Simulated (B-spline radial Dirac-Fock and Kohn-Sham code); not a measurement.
## K-shell conversion coefficients of At against transition energy

These are calculated numbers from a radial finite-basis atomic code; the model is a Dirac-Hartree-Slater potential of the neutral atom with a Latter tail (no hole, which puts coefficients of high multipoles low close above an edge), finite nucleus with surface currents. Subshells within 1 keV of threshold and pair formation are left out.

```
energy (keV)        E1       E3       M1       M2      M3      M4
         100     0.359    0.139     9.94     59.6    80.8    40.7
         124     0.214    0.525     5.36     28.4    63.8     110
         160     0.116    0.548     2.59     11.9    32.0    77.9
         172    0.0972    0.507     2.11     9.30    25.5    64.6
         173    0.0959    0.503     2.08     9.12    25.0    63.6
         179    0.0883    0.481     1.89     8.13    22.4    57.7
         200    0.0677    0.405     1.38     5.60    15.5    41.1
         291    0.0282    0.191    0.489     1.64    4.28    11.0
         393    0.0145   0.0979    0.216    0.635    1.52    3.60
         462    0.0103   0.0682    0.140    0.388   0.882    1.98
         471   0.00991   0.0653    0.133    0.366   0.827    1.84
         500   0.00877   0.0572    0.113    0.306   0.678    1.48
         558   0.00703   0.0450   0.0847    0.221   0.474   0.995
         817   0.00340   0.0200   0.0312   0.0750   0.144   0.265
        1000   0.00236   0.0132   0.0185   0.0433  0.0789   0.137
        1410   0.00130  0.00666  0.00762   0.0176  0.0300  0.0481
        1840  0.000834  0.00396  0.00384  0.00900  0.0148  0.0226
        1970  0.000746  0.00347  0.00322  0.00760  0.0124  0.0187
        2000  0.000728  0.00337  0.00309  0.00732  0.0119  0.0180
```

Question: How fast do they fall between 1840 and 2000 keV?

Answer: As powers of the energy: E1 E^-1.64, E3 E^-1.93, M1 E^-2.58, M2 E^-2.48, M3 E^-2.58, M4 E^-2.74.
